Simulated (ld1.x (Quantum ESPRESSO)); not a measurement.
# Logarithmic derivatives: nitrogen (N), TM

N, norm-conserving Troullier–Martins (Kleinman–Bylander form), made with ld1.x (Quantum ESPRESSO) 7.5 (PBEsol, non-relativistic). Core [He], reference 2s1.75 2p3.25. Waves: 2p (bound): rc 2.00 bohr; 2s (bound): rc 1.05 bohr. Local part: the s channel. Core correction: none.

The phase is arctan(r·u′/u) with u = r·R(r), unwrapped; energies in Ry, scanned from -3 to 5 Ry. A pole is an energy at which the radial function vanishes at the test radius. The pseudo phase is shifted by a multiple of π to meet the all-electron one at the reference energy, and phase errors are pseudo minus all-electron; the curves can meet again beyond the range given. Levels narrower than the energy grid can be missing from the lists of poles.

```
channel  radius (bohr)  reference energy (Ry)  poles, all-electron  poles, pseudo  unbroken range about the reference energy with phases within 0.05 rad  phase error 1 Ry above the reference energy (rad)
      s           2.19                  -1.36                -0.88          -0.88                                                              below 2.5                                             -0.001
      p           2.19                  -0.53                 0.01           0.02                                                              below 1.8                                             +0.006
```

Phases in the p channel:

| E (Ry) | all-electron | pseudo |
| --- | --- | --- |
| -3.00 | 1.287 | 1.288 |
| -2.52 | 1.252 | 1.253 |
| -2.04 | 1.199 | 1.200 |
| -1.56 | 1.099 | 1.101 |
| -1.08 | 0.816 | 0.819 |
| -0.60 | -0.669 | -0.669 |
| -0.12 | -1.499 | -1.497 |
| 0.36 | -1.695 | -1.690 |
| 0.84 | -1.812 | -1.801 |
| 1.32 | -1.929 | -1.907 |
| 1.80 | -2.100 | -2.047 |
| 2.28 | -2.432 | -2.290 |
| 2.76 | -3.153 | -2.794 |
| 3.24 | -3.917 | -3.575 |
| 3.72 | -4.276 | -4.089 |
| 4.20 | -4.444 | -4.330 |
| 4.68 | -4.540 | -4.458 |

Time and hardware: the run behind this took 1.4 s of wall time on one thread (processor not recorded).
